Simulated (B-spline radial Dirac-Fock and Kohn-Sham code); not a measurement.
# Photoemission from Ac³⁺ at 13500 eV, detector at θ = 45°, φ = 0°

System: Ac³⁺, configuration [Xe] 4f14 5d10 6s2 6p6. Method: Dirac-Hartree-Slater photoionisation with a Latter tail; cross sections with all multipoles, angular parameters from the dipole term and its interference with E2. Computed with a B-spline atomic structure program. Thresholds are orbital energies of the model. For linearly polarised light dσ/dΩ = σ/(4π) [1 + β P₂(cos θ) + (δ + γ cos²θ) sin θ cos φ], with θ from the polarisation vector and φ the angle between the beam and the projection of the electron momentum on the plane normal to the polarisation. The dipole factor is 1 + βP₂ and the non-dipole term is the rest of the bracket. Open shells are filled statistically over j.

Input of the calculation (task.json; shells as n, l, electrons):

```json
{"items": [{
  "Z": 89,
  "q": 3,
  "cfg": [[1, 0, 2], [2, 0, 2], [2, 1, 6], [3, 0, 2], [3, 1, 6], [3, 2, 10], [4, 0, 2], [4, 1, 6], [4, 2, 10], [4, 3, 14], [5, 0, 2], [5, 1, 6], [5, 2, 10], [6, 0, 2], [6, 1, 6]],
  "A": 227,
  "rrms": 5.6697,
  "do": "xps",
  "hv": [76.2, 80, 81.8, 91.5, 92.3, 263.0, 292.0, 300, 346.0, 364.0, 373.0, 400, 436.0, 471.0, 475.0, 600, 807.0, 915.0, 1000, 1020.0, 1253.6, 1510.0, 2000, 2110.0, 3120.0, 4790.0, 7610.0, 8047.8, 9090.0, 13500.0]
}]}
```

Launch: `python xray2_run.py task.json out`

| subshell | threshold (eV) | σ (kb) | β | γ | δ | dipole factor | non-dipole term | dσ/dΩ (kb/sr) |
| --- | --- | --- | --- | --- | --- | --- | --- | --- |
| 3s | 4998.3 | 2.97 | 1.87 | -0.11 | -0.007 | 1.468 | -0.045 | 0.336 |
| 3p1/2 | 4678.9 | 3.99 | 1.58 | 0.35 | 0.006 | 1.395 | +0.128 | 0.484 |
| 3p3/2 | 3927.0 | 6.55 | 1.72 | 0.52 | 0.041 | 1.430 | +0.214 | 0.858 |
| 3d3/2 | 3402.7 | 3.42 | 1.29 | 1.59 | 0.189 | 1.322 | +0.696 | 0.550 |
| 3d5/2 | 3246.8 | 4.26 | 1.13 | 1.60 | 0.216 | 1.282 | +0.720 | 0.679 |
| 4s | 1273.1 | 0.856 | 1.88 | -0.20 | -0.007 | 1.470 | -0.074 | 0.0951 |
| 4p1/2 | 1128.5 | 1.02 | 1.60 | 0.58 | 0.002 | 1.401 | +0.207 | 0.130 |
| 4p3/2 | 934.6 | 1.62 | 1.75 | 0.76 | 0.034 | 1.438 | +0.291 | 0.223 |
| 4d3/2 | 698.7 | 0.780 | 1.28 | 1.72 | 0.166 | 1.320 | +0.725 | 0.127 |
| 4d5/2 | 662.4 | 0.968 | 1.09 | 1.68 | 0.204 | 1.272 | +0.739 | 0.155 |
| 4f5/2 | 351.7 | 0.0884 | 0.71 | 1.88 | 0.500 | 1.178 | +1.017 | 0.0154 |
| 4f7/2 | 342.4 | 0.105 | 0.68 | 1.83 | 0.524 | 1.169 | +1.017 | 0.0183 |
| 5s | 297.3 | 0.216 | 1.88 | -0.19 | -0.006 | 1.470 | -0.074 | 0.0240 |
| 5p1/2 | 242.0 | 0.234 | 1.61 | 0.63 | 0.001 | 1.402 | +0.225 | 0.0304 |
| 5p3/2 | 197.6 | 0.365 | 1.76 | 0.81 | 0.033 | 1.439 | +0.308 | 0.0508 |
| 5d3/2 | 115.7 | 0.142 | 1.28 | 1.74 | 0.162 | 1.319 | +0.730 | 0.0231 |
| 5d5/2 | 109.2 | 0.174 | 1.08 | 1.69 | 0.202 | 1.270 | +0.742 | 0.0279 |
| 6s | 67.71 | 0.0443 | 1.88 | -0.19 | -0.006 | 1.470 | -0.073 | 0.00492 |
| 6p1/2 | 51.60 | 0.0416 | 1.61 | 0.64 | 0.001 | 1.402 | +0.229 | 0.00540 |
| 6p3/2 | 43.90 | 0.0621 | 1.76 | 0.82 | 0.032 | 1.439 | +0.312 | 0.00865 |
